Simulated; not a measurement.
Input (B97M-V/def2-TZVPD):

Input:
```yaml
crystal:
  periodic: [false, false, false]
  atoms:
    - {symbol: C, position_ang: [1.96912325, -0.03377675, -0.12648979]}
    - {symbol: C, position_ang: [0.81105554, -0.26550758, 0.08309716]}
    - {symbol: C, position_ang: [-0.55304095, -0.56051566, 0.35014958]}
    - {symbol: O, position_ang: [-1.41501233, 0.60208093, -0.31443698]}
    - {symbol: H, position_ang: [3.00127502, 0.16506653, -0.31263349]}
    - {symbol: H, position_ang: [-0.82389562, -0.53569568, 1.40381369]}
    - {symbol: H, position_ang: [-0.94333264, -1.43526246, -0.16407876]}
    - {symbol: H, position_ang: [-0.95157021, 1.46230547, -0.28268748]}
    - {symbol: H, position_ang: [-2.32520489, 0.68573853, 0.03054012]}
basis:
  gaussian:
    orbitals: def2-TZVPD
hamiltonian:
  xc: {name: B97M-V}
total_charge: 1
output: {forces: true}
```

Output:

```
Functional definition: B97M-V
integrals: 0.09 GiB planned
961 factors; their error is unknown
mean field: 0.92 GiB planned
mean field evaluation 1: about -5217.3488 eV, gradient 8.0e1 eV
mean field evaluation 2: about -5202.8275 eV, gradient 1.1e2 eV
mean field evaluation 4: about -5229.9974 eV, gradient 1.4e1 eV
mean field evaluation 8: about -5230.4932 eV, gradient 3.2e-1 eV
mean field evaluation 16: about -5230.4558 eV, gradient 6.3e-4 eV
mean field -5230.45577415 eV, -192.2157043697 hartree, gradient 5.8e-5 eV, S^2 0.000000; 0 other end points of the search recorded, 0 dependent functions left out
the calculation of the forces begins
reference -5230.45583141 eV, -192.2157064738 hartree; 15, 15 occupied and 181, 181 virtual orbitals, 961 factors
Total energy: -5230.45583141 eV, -192.2157064738 hartree
Atom 0 at     1.969123    -0.033777    -0.126490 Å, force     0.126323     0.027347    -0.021130 eV/Å
Atom 1 at     0.811056    -0.265508     0.083097 Å, force    -0.320563    -0.038750     0.039390 eV/Å
Atom 2 at    -0.553041    -0.560516     0.350150 Å, force     0.275703     0.003336     0.036241 eV/Å
Atom 3 at    -1.415012     0.602081    -0.314437 Å, force    -0.034678     0.056684    -0.059996 eV/Å
Atom 4 at     3.001275     0.165067    -0.312633 Å, force    -0.223789    -0.043161     0.040171 eV/Å
Atom 5 at    -0.823896    -0.535696     1.403814 Å, force     0.028889    -0.008669    -0.167867 eV/Å
Atom 6 at    -0.943333    -1.435262    -0.164079 Å, force     0.036666     0.155984     0.081018 eV/Å
Atom 7 at    -0.951570     1.462305    -0.282687 Å, force    -0.124142    -0.178828     0.069372 eV/Å
Atom 8 at    -2.325205     0.685739     0.030540 Å, force     0.235590     0.026057    -0.017199 eV/Å
Dipole moment:    -0.698244     0.356348     0.138615 e Å
```
